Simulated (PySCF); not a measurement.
Unrelated species, one level of theory. Method: TDDFT B3LYP/def2-SVPD, vertical, gas phase, core orbitals frozen in the response (PySCF). Geometries: PBE0-D3(BJ)/def2-SVP; one conformer of each isolated species. Triplets are in the Tamm–Dancoff approximation. Atoms past krypton carry core potentials; spin–orbit coupling is left out.

Question: Rank by computed lowest singlet excitation energy, highest first.
A. `C(=C/O[SiH3])/Br`
B. `Fc1ncns1`
C. `C=CN1CC1`
D. `c1c2c(n[se]n2)ccc1`
E. `[O+]#[C-]->[W+]1234([SiH3])(<-[C-]#[O+])(<-[C-]#[O+])<-[cH]5[cH]->1[cH]->2[cH-]->3[cH]->45`

Answer: C (5.83 eV), B (5.44 eV), A (5.16 eV), E (3.79 eV), D (3.56 eV).

```csv
SMILES,S1 (eV),T1 (eV),LUMO (eV),α (au),gap (eV),S1 mainly
C=CN1CC1,5.83,4.07,0.23,58.2,6.31,H→L (57%)
Fc1ncns1,5.44,–,-1.77,52.2,6.37,H-1→L (99%)
[SiH3]O/C=C\Br,5.16,4.08,-0.30,77.1,6.30,H→L (88%)
[O+]#[C-]->[W+]1234([SiH3])(<-[C-]#[O+])(<-[C-]#[O+])<-[cH]5[cH]->1[cH]->2[cH-]->3[cH]->45,3.79,3.31,-1.60,167.1,4.85,H-1→L (98%)
c1ccc2n[se]nc2c1,3.56,2.36,-2.78,110.4,4.03,H→L (97%)
```

H and L stand for HOMO and LUMO; a dash means that no computed state gives the value.

- `C=CN1CC1`: Löwdin shares by element: HOMO carbon 52% or more, nitrogen 31% (atoms not listed hold the other 17%); LUMO carbon 65% or more, nitrogen 8% (atoms not listed hold the other 27%).
- `Fc1ncns1`: Löwdin shares by element: HOMO carbon 34%, sulfur 33%, nitrogen 21% or more; LUMO carbon 38%, sulfur 23%, nitrogen 20% or more (atoms not listed hold the other 19%).
- `[SiH3]O/C=C\Br`: Löwdin shares by element: HOMO carbon 48%, bromine 29%, oxygen 16%; LUMO bromine 49%, carbon 30%, silicon 7%.
- `[O+]#[C-]->[W+]1234([SiH3])(<-[C-]#[O+])(<-[C-]#[O+])<-[cH]5[cH]->1[cH]->2[cH-]->3[cH]->45`: for S1 the Löwdin share of tungsten is 47% in HOMO-1 and 14% in LUMO.
- `c1ccc2n[se]nc2c1`: Löwdin shares by element: HOMO carbon 63% or more (atoms not listed hold the other 37%); LUMO nitrogen 35%, selenium 23%, carbon 8% or more (atoms not listed hold the other 34%).

Time and hardware: 5 timed runs behind this (TDDFT B3LYP/def2-SVPD; inputs of 7 to 21 atoms) took 10 s to 2.9 min of wall time each (median 67 s), on 1 to 2 threads of AMD EPYC 9R45 or Arm Neoverse N1 (where recorded). Some hosts were shared, so the times are rough.
